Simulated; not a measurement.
Species: the strontium ion Sr2+. Configuration: [Kr].

Calculated with a radial shooting solver on a logarithmic mesh with Libxc functionals: scalar-relativistic Kohn-Sham, PBE, spin-polarised, spherical densities, point nucleus.

Energy parts (hartree):
| part | energy |
|---|---|
| total | -3178.87214 |
| kinetic | 3259.92317 |
| electron-nucleus | -7637.28063 |
| Hartree | 1303.10597 |
| exchange-correlation | -104.62065 |

Orbitals (lengths in bohr, moments of r in powers of bohr; r(90%) holds 90 % of the orbital's charge):
orbital  occ.  eigenvalue (hartree)  r(90%)
1s          2             -586.2086  0.0701
2s          2             -79.82407   0.267
2p          6             -70.98459   0.245
3s          2             -12.78288   0.730
3p          6              -9.93009   0.757
3d         10              -5.22096   0.807
4s          2              -2.01109    1.98
4p          6              -1.34197    2.31
4d          0              -0.48840    3.82
5s          0              -0.49961    5.02

The highest occupied level is 4p at -36.517 eV. The density falls to 0.001 e/bohr^3 at r = 3.33 bohr. Summed over all electrons, <r^2> = 26.23 bohr^2, which gives a Langevin (diamagnetic) susceptibility term of -20.8 x 10^-6 cm^3/mol. For comparison, the ionisation energy in NIST's Atomic Spectra Database is 42.884 eV (measured). In exact Kohn-Sham theory the highest level is minus the ionisation energy, but local and semilocal functionals leave it too shallow, through self-interaction and a potential that decays too fast; potentials with the right tail come closer.

Run time: the calculation behind this took 0.23 s (wall time) on one thread (processor not recorded).
